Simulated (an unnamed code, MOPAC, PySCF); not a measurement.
Series SiXY, Y = methyl, computed as singlets and as triplets. Gas-phase values, no solvent. One relaxed conformer stands for each flexible species; it need not be the lowest. Strings in code marks are SMILES.

Quantity: adiabatic spin-state energy, in eV. HF references are unrestricted for open shells and restricted for singlets. The restricted reference of `C[Si]C`, `C[Si]Cl`, `B[Si]C`, `[C-]#[N+][Si]C` and `C[SiH]` is unstable towards unrestricted orbitals. Semi-empirical values (MOPAC) are differences of heats of formation.

Level 1: frozen-core CCSDT(Q)/6-31g // B3LYP-D3(BJ)/def2-TZVP (unnamed code)
Level 2: B3LYP/6-311+G** // B3LYP-D3(BJ)/def2-TZVP (PySCF)
Level 3: HF/6-31G* // B3LYP-D3(BJ)/def2-TZVP (PySCF)
Level 4: AM1 // B3LYP-D3(BJ)/def2-TZVP (MOPAC)

```csv
species,level 1,level 2,level 3,level 4
`C[Si]C`: multiplicity 3 minus multiplicity 1,0.82,(withheld),(withheld),(withheld)
`B[Si]C`: multiplicity 3 minus multiplicity 1,(withheld),0.298,(withheld),-1.05
`C[Si]N`: multiplicity 3 minus multiplicity 1,1.77,1.85,1.22,-0.055
`C[Si]F`: multiplicity 3 minus multiplicity 1,1.72,1.85,1.21,-0.44
`C[Si]O`: multiplicity 3 minus multiplicity 1,1.68,1.82,1.18,-0.238
`C[Si]S`: multiplicity 3 minus multiplicity 1,1.28,1.49,(withheld),-0.73
`[C-]#[N+][Si]C`: multiplicity 3 minus multiplicity 1,(withheld),1.47,(withheld),-0.74
`C[SiH]`: multiplicity 3 minus multiplicity 1,(withheld),0.99,0.300,-1.09
`C[Si]Cl`: multiplicity 3 minus multiplicity 1,1.38,1.61,0.91,-0.70
```

**Question.** Complete the blanks.

**Answer.** 
- `C[Si]C`: multiplicity 3 minus multiplicity 1, level 2: 1.12
- `C[Si]C`: multiplicity 3 minus multiplicity 1, level 3: 0.425
- `C[Si]C`: multiplicity 3 minus multiplicity 1, level 4: -0.94
- `B[Si]C`: multiplicity 3 minus multiplicity 1, level 1: 0.148
- `B[Si]C`: multiplicity 3 minus multiplicity 1, level 3: -0.211
- `C[Si]S`: multiplicity 3 minus multiplicity 1, level 3: 0.80
- `[C-]#[N+][Si]C`: multiplicity 3 minus multiplicity 1, level 1: 1.32
- `[C-]#[N+][Si]C`: multiplicity 3 minus multiplicity 1, level 3: 0.86
- `C[SiH]`: multiplicity 3 minus multiplicity 1, level 1: 0.63
